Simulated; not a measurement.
Two isomers of CH8SSi3: A = `[SiH3]C1([SiH3])[SiH2]S1`, B = `[SiH3][SiH]1C[SiH2]S1`.

Program: an electronic-structure code. Geometries: PBE0-D4/def2-TZVP. ΔE: electronic, gas phase. CBS: MP2 limit from def2 TZ/QZ plus the TZ coupled-cluster correction, frozen cores. Functionals use def2-TZVPP. B3LYP here is the variant with VWN-RPA as its local correlation; programs differ in this.

Task: Which is lower in electronic energy at CCSD(T)/CBS, and by how much? (Estimate.)

Result: The calculation gave: B, by 155.4 kJ/mol.

Task: Give E(B) − E(A) in kJ/mol with B3LYP-D4, r2SCAN-D4, MP2/def2-TZVPP, ωB97M-V, B3LYP, CCSD(T)/def2-TZVPP, B2PLYP. (Estimate.)

Result: The calculation gave: B3LYP-D4 -157.6, r2SCAN-D4 -165.8, MP2/def2-TZVPP -148.0, ωB97M-V -157.3, B3LYP -162.5, CCSD(T)/def2-TZVPP -154.1, B2PLYP -156.7. None reverses the order clearly.

Largest T1 diagnostic: 0.013.

The D4 term adds +4.9 kJ/mol with B3LYP and +2.4 kJ/mol with PBE0; it sums over pairs of atoms, weighted by their polarisabilities, and B3LYP, whose exchange is more repulsive, gets the larger term. From PBE to PBE0 (25 % exact exchange), in def2-TZVPP and without D4, E(B) − E(A) moves by −5.0 kJ/mol.

Wall times of runs on species here (13 atoms): PBE0-D4/def2-TZVPP single point (2 runs), 5.5 to 6.5 s each; CCSD(T)/def2-TZVPP single point (2 runs), 11 to 15 min each. They ran on 4 threads of Arm Neoverse V1 or Arm Neoverse V2. The hosts were shared, and the program was a development build.
